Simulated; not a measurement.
Problem. The mean radii <r> (bohr) of the occupied orbitals of an atom or ion are listed with their occupations. Calculated with a radial shooting solver on a logarithmic mesh with Libxc functionals: scalar-relativistic Kohn-Sham, LDA (Slater exchange, Perdew-Wang correlation), spin-unpolarised, spherical densities, finite nucleus; Fermi nuclear charge, rms radius of each element as measured or else 0.836 A^(1/3) + 0.57 fm.

| orbital | occ. | <r> |
|---|---|---|
| 1s | 2 | 0.01261 |
| 2s | 2 | 0.05288 |
| 2p | 6 | 0.05001 |
| 3s | 2 | 0.1366 |
| 3p | 6 | 0.1420 |
| 3d | 10 | 0.1295 |
| 4s | 2 | 0.2941 |
| 4p | 6 | 0.3190 |
| 4d | 10 | 0.3300 |
| 4f | 14 | 0.3214 |
| 5s | 2 | 0.6005 |
| 5p | 6 | 0.6782 |
| 5d | 10 | 0.7851 |
| 6s | 2 | 1.295 |
| 6p | 6 | 1.576 |
| 5f | 7 | 1.112 |

Name the element and its charge.

Solution. Z = 97, berkelium, charge +4: Bk4+ in [Rn] 5f7. The 1s radius gives Z: for a bare nucleus <r> = (2 gamma + 1)/(2Z) with gamma = sqrt(1 - (Z/c)^2), 0.01244 bohr for Z = 97, and screening makes it slightly larger (0.01261 here). The occupations add up to 93, and the charge is Z minus that.

Run time: the run behind this took 0.19 s (wall time) on one thread of Intel Xeon Platinum 8488C. The host was shared with other jobs, which can slow a run.
